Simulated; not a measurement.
The gradient vanishes at this geometry of LaOF (point group C∞v).

```xyz
3

La     0.0000     0.0000     0.1221
O      0.0000     0.0000     2.0916
F      0.0000     0.0000    -2.2138
```
Charge 0, spin multiplicity 1.

Problem. A frequency calculation with frozen-core CCSD(T)/def2-TZVP with def2 ECPs, restricted follows. What does it show?

Solution. Saddle of order 2, 161i, 161i cm⁻¹. Vibrational wavenumbers (cm⁻¹): 161i, 161i, 417, 738. The lowest imaginary mode moves mainly O2, F3. Stepping along it and relaxing lowers the energy by 19.1 kcal/mol: the bonds are kept, in a shape that is bent, 111° (that point against this one: F–La 2.19 against 2.34 Å; sorted bond angles differing by up to 69°), and the point group is then Cs (minimum). Frozen orbitals beyond the core potentials: 2. Spin–orbit coupling is left out, which matters for heavy atoms.
